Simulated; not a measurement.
Cs8+, configuration [Ar] 3d10 4s1 4p6 4d10 5s2 (not the ground configuration).

All-electron calculation, scalar-relativistic Kohn-Sham, LDA (Slater exchange, Perdew-Wang correlation), spin-polarised, spherical densities, finite nucleus; open shells are filled with parallel spins first (spin-orbit coupling, left out, can overturn this in heavy ions); Fermi nuclear charge, rms radius 4.8041 fm. Program: a radial shooting solver on a logarithmic mesh with Libxc functionals.

Energy parts (eV):
total: -211081.18
kinetic: 222340.89
electron-nucleus: -505320.68
Hartree: 76839.82
exchange-correlation: -4941.20

Orbitals (lengths in bohr, moments of r in powers of bohr; <r^-3> diverges for s and p1/2; r(max) is where P^2 peaks):
orbital  occ.  eigenvalue (eV)  <r^-3>      <r^2>   r(max)
1s up       1        -35886.37       -  0.0009265  0.01680
1s down     1        -35885.83       -  0.0009265  0.01680
2s up       1        -5735.223       -    0.01485  0.09497
2s down     1        -5734.855       -    0.01485  0.09497
2p up       3        -5160.981    6583    0.01178  0.07619
2p down     3        -5160.619    6583    0.01178  0.07619
3s up       1        -1289.079       -     0.1023   0.2727
3s down     1        -1288.578       -     0.1023   0.2728
3p up       3        -1104.153    1284     0.1023   0.2667
3p down     3        -1103.641    1284     0.1023   0.2667
3d up       5        -831.8991   176.9    0.08828   0.2201
3d down     5        -831.4059   177.0    0.08822   0.2201
4s up       1        -337.4877       -     0.5323   0.6390
4s down     0        -336.0993       -     0.5334   0.6392
4p up       3        -277.3993   274.6     0.6004   0.6676
4p down     3        -276.0942   273.8     0.6022   0.6679
4d up       5        -189.2755   31.07     0.7444   0.7083
4d down     5        -188.1383   30.89     0.7486   0.7092
5s up       1        -123.3134       -      2.451    1.409
5s down     1        -123.0974       -      2.459    1.411

The highest occupied level is 5s down at -123.10 eV. The configuration is held as typed, so some empty levels lie below it. The electron density at the nucleus is 3.047e+05 e/bohr^3 (large components only). The spin density at the nucleus is 726.9 e/bohr^3 (1s 2.6, 2s 0.6, 3s -0.3, 4s 723.5, 5s 0.4). Summed over all electrons, <r^2> = 18.32 bohr^2, which gives a Langevin (diamagnetic) susceptibility term of -14.5 x 10^-6 cm^3/mol. Spin moment in Bohr magnetons: 1. The density falls to 0.001 e/bohr^3 at r = 2.69 bohr.

Run time: the calculation behind this took 0.23 s (wall time) on one thread (processor not recorded).
